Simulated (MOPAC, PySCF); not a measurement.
C₈H₁₀B₂, SMILES `CB1C=CC2=C1C=CB2C`, neutral singlet in the gas phase. 

Cartesian coordinates (Å):
```xyz
20

C      3.3407    -0.0927    -0.1705
B      1.8465    -0.5263    -0.0807
C      1.2369    -1.9931     0.0535
C     -0.1186    -1.8522     0.1078
C     -0.5438    -0.4146     0.0459
C      0.5441     0.4125    -0.0495
C      0.1190     1.8502    -0.1107
C     -1.2364     1.9911    -0.0557
B     -1.8457     0.5240     0.0807
C     -3.3405     0.0930     0.1742
H      3.5087     0.8304    -0.7627
H      3.6190     0.1815     0.8787
H      4.0468    -0.8855    -0.4860
H      1.7440    -2.9691     0.0824
H     -0.8469    -2.6783     0.1879
H      0.8473     2.6763    -0.1915
H     -1.7433     2.9671    -0.0840
H     -4.0407     0.8833     0.5088
H     -3.5094    -0.8401     0.7498
H     -3.6275    -0.1575    -0.8785
```
Charge 0, spin multiplicity 1.

All levels are single points at this geometry (PBE-D3(BJ)/def2-SVP); Pople sets use spherical d functions. Orbital energies aren't observables, and empty levels follow the basis.

```csv
level,HOMO (eV),LUMO (eV),gap (eV),dipole (D),"vertical IE, Delta-SCF (eV)"
PBE-D3(BJ)/def2-TZVP in PySCF,-4.75,-4.12,0.63,0.01,7.30
B3LYP/6-31G* in PySCF,-5.10,-3.05,2.04,0.01,7.07
BP86/6-31G* in PySCF,-4.48,-3.88,0.61,0.01,–
M06-2X/6-31G* in PySCF,-6.49,-2.07,4.42,0.01,–
HF/3-21G in PySCF,-7.40,0.49,7.89,0.01,–
HF/6-31G* in PySCF,-7.26,0.68,7.94,0.01,–
HF/STO-3G in PySCF,-5.44,3.49,8.93,0.01,–
AM1 in MOPAC,-8.42,-0.72,7.70,0.01,–
PM3 in MOPAC,-8.74,-1.52,7.22,0.01,–
```
